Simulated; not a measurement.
C2H6N2Si can be A, `NC1N=C1[SiH3]`, or B, `C[SiH]1N=C1N`.

Gas-phase electronic energies from the program, PBE0-D4/def2-TZVP geometries. CBS: MP2 limit from def2 TZ/QZ plus the TZ coupled-cluster correction, frozen cores. Functionals use def2-TZVPP. B3LYP here is the variant with VWN-RPA as its local correlation; programs differ in this. Each species was taken in one conformer, which may not be the lowest.

(1) Which isomer does CCSD(T)/CBS put lower? Give the gap. (Estimate.)

(2) Give E(B) − E(A) in kJ/mol with HF/def2-TZVPP, MP2/def2-TZVPP, r2SCAN-D4, B3LYP-D4, B2PLYP, PBE0-D4, ωB97M-V. (Best estimate.)

Largest T1 diagnostic: 0.014.

Results:

(1) The calculation gave: B, by 152.2 kJ/mol.

(2) The calculation gave: HF/def2-TZVPP -144.6, MP2/def2-TZVPP -154.5, r2SCAN-D4 -167.9, B3LYP-D4 -157.3, B2PLYP -156.8, PBE0-D4 -161.8, ωB97M-V -159.9. None reverses the order clearly.

Wall times of runs on species here: CCSD(T)/def2-TZVPP single point (2 runs), 92 s to 2.1 min each. They ran on 4 threads of Arm Neoverse V1 or Arm Neoverse V2. Shared hosts; development build.
